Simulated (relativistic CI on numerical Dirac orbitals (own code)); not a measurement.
## Radial parameters of Mt50+

These numbers are calculated, not measured: Dirac-Coulomb-Breit CI, KLI orbitals optimised for each configuration, model QED (radiative potential, 1s self-energy scaled to tabulated hydrogen-like ionisation energies), unscaled Slater integrals (own radial code, finite nucleus).

Slater integrals F^k, G^k are unscaled and averaged over j, outside the closed core [Ar] 3d10; ζ comes from projecting the Hamiltonian with its Breit term on Σ l·s of the shell.

- 4s²4p⁶4d¹⁰4f¹³: ζ(4f) = 74777 cm⁻¹; <r>(4f) = 0.2501, <r^2>(4f) = 0.07135 (bohr units).
- 4s²4p⁶4d⁹4f¹⁴: ζ(4d) = 360260 cm⁻¹; <r>(4d) = 0.267, <r^2>(4d) = 0.0818 (bohr units).
- 4s²4p⁶4d¹⁰4f¹²5s: F^2(4f,4f) = 424740, F^4(4f,4f) = 277830, F^6(4f,4f) = 203500, ζ(4f) = 75716, G^3(4f,5s) = 62008 cm⁻¹; <r>(4f) = 0.2489, <r^2>(4f) = 0.07066, <r>(5s) = 0.4331, <r^2>(5s) = 0.2098 (bohr units).

Averages of the first 10 configurations, taken without configuration mixing, which lowers the lowest level and can move excited configurations by several eV; other configurations of the list can lie among them:

```json
{"Configuration": "4s²4p⁶4d¹⁰4f¹³", "Parity": "odd", "States": "14", "Average energy above the lowest level (eV)": "14.1"}
{"Configuration": "4s²4p⁶4d⁹4f¹⁴", "Parity": "even", "States": "10", "Average energy above the lowest level (eV)": "545.5"}
{"Configuration": "4s²4p⁶4d¹⁰4f¹²5s", "Parity": "even", "States": "182", "Average energy above the lowest level (eV)": "425.8"}
{"Configuration": "4s²4p⁶4d¹⁰4f¹¹5s²", "Parity": "odd", "States": "364", "Average energy above the lowest level (eV)": "854.3"}
{"Configuration": "4s²4p⁶4d¹⁰4f¹²5p", "Parity": "odd", "States": "546", "Average energy above the lowest level (eV)": "694.7"}
{"Configuration": "4s²4p⁵4d¹⁰4f¹⁴", "Parity": "odd", "States": "6", "Average energy above the lowest level (eV)": "1192.3"}
{"Configuration": "4s²4p⁶4d¹⁰4f¹¹5s5p", "Parity": "even", "States": "4368", "Average energy above the lowest level (eV)": "1118.8"}
{"Configuration": "4s²4p⁶4d⁹4f¹³5s", "Parity": "odd", "States": "280", "Average energy above the lowest level (eV)": "953.2"}
{"Configuration": "4s²4p⁶4d¹⁰4f¹²5d", "Parity": "even", "States": "910", "Average energy above the lowest level (eV)": "962.6"}
{"Configuration": "4s²4p⁶4d⁹4f¹²5s²", "Parity": "even", "States": "910", "Average energy above the lowest level (eV)": "1377.6"}
```

Timing: the calculation behind this needed 2 s of wall time on one thread (processor not recorded).
